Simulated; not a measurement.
Reactions of CH₄BNO (`BOC=N`).

Computed with an electronic-structure code on PBE0-D4/def2-TZVP structures; ΔE is electronic, products minus reactants. CBS: MP2 limit from def2 TZ/QZ plus the TZ coupled-cluster correction, frozen cores. This one scheme is used for every species. DFT in def2-TZVPP. For Ge, Se outer-core shells are correlated without core-valence functions, which leaves a few kJ/mol of doubt a bond. Scalar relativity is left out up to krypton. Each species was taken in one conformer, which may not be the lowest.

```csv
reaction,PBE-D4 (kcal/mol),ωB97M-V (kcal/mol),r2SCAN-D4 (kcal/mol)
`BOC=N` → `OB1CN1`,-14.9,-13.4,-13.9
`BOC=N` + `C[SiH](N)Cl` → `BN[SiH](C)Cl` + `N=CO`,-7.2,-5.8,-6.4
`BOC=N` + `C[SiH3]` → `BC[SiH3]` + `N=CO`,20.0,22.0,21.0
`BOC=N` → `OC1BN1`,21.9,24.7,24.6
`BOC=N` + `C[SiH](F)Cl` → `B[Si](C)(F)Cl` + `N=CO`,29.3,33.3,31.5
`BOC=N` + `B[CH2][GeH3]` → `B[CH]([GeH3])C=N` + `BO`,-5.1,-3.6,-3.8
`BOC=N` → `NB1CO1`,-23.5,-21.9,-23.0
`BOC=N` + H₂Se → `B[SeH]` + `N=CO`,1.6,5.3,2.8
`BOC=N` + `B1N[SiH2]1` → `BN1B[SiH2]1` + `N=CO`,4.6,5.5,4.9
`BOC=N` + H₂S → `N=CS` + `BO`,-5.3,-2.7,-4.0
```

Question: Give the CCSD(T)/CBS values in the same order. (Estimate.)

Answer: Computed: -12.3, -5.4, 22.3, 25.9, 32.9, -5.2, -20.6, 4.1, 5.6, -3.4 kcal/mol.

Largest T1 diagnostic: 0.015, for `BOC=N`.

Wall times of runs on species here: PBE0-D4/def2-TZVP vibrational analysis (16 runs), 2.9 s to 1.7 min each. They ran on 2 to 4 threads of various AMD EPYC and Arm Neoverse processors (where recorded), plus one NVIDIA H100 GPU for one of the runs. Some shared hosts and GPUs; development build.
